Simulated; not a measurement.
Ligand exchange: C3H8AlCl + C2H4S → C3H9AlS + C2H3Cl

Species: C3H8AlCl `C[CH](C)[AlH][Cl]`, singlet; C2H4S `C=CS`, singlet; C3H9AlS `C[CH](C)[AlH][SH]`, singlet; C2H3Cl `C=CCl`, singlet. The partners trade Cl for SH: Al–Cl and C–SH bonds give way to Al–SH and C–Cl.

Shapes, held fixed at every level: PBE0-D4/def2-TZVP. Flexible molecules stand in one conformer, not always the lowest. Programs: an electronic-structure code. Electronic energies: no zero-point or thermal term.

```tsv
level	kind	ΔE (kJ/mol)	less CCSD(T)/CBS estimate	core time (sum over the molecules)
HF/def2-TZVPP	Hartree–Fock	+72.5	+8.9	–
r2SCAN-D4/def2-TZVPP	meta-GGA	+63.9	+0.3	60 s
wB97M-V/def2-TZVPP	range-separated hybrid	+63.9	+0.3	2.3 min
B2PLYP/def2-TZVPP	double hybrid	+65.3	+1.7	66 s
MP2/def2-TZVPP	perturbation theory	+64.4	+0.8	–
CCSD(T)/def2-TZVPP	coupled cluster or CI	+61.9	-1.7	74 min
CCSD(T)/CBS estimate	coupled cluster or CI	+63.6	0.0	81 min
```

The highest level, CCSD(T)/CBS estimate, gives ΔE = +63.6 kJ/mol; the levels span +61.9 to +72.5. The column of differences is taken from that level and isn't an error. No measured value is set beside it here. The CBS estimate extrapolates MP2 from def2-TZVPP and def2-QZVPP and adds CCSD(T) − MP2 in the triple-zeta set, cores frozen. Core time is wall time times threads, on shared x86 and Arm servers, and rough.

Time and hardware: 18 of the runs behind this (inputs of 6 to 14 atoms) needed 0.9 s to 15 min of wall time each (median 6.8 s), on 2 to 4 threads of various AMD EPYC, Arm Neoverse and Intel Xeon processors (where recorded). Some hosts were shared, so the times are rough. The program was a development build.
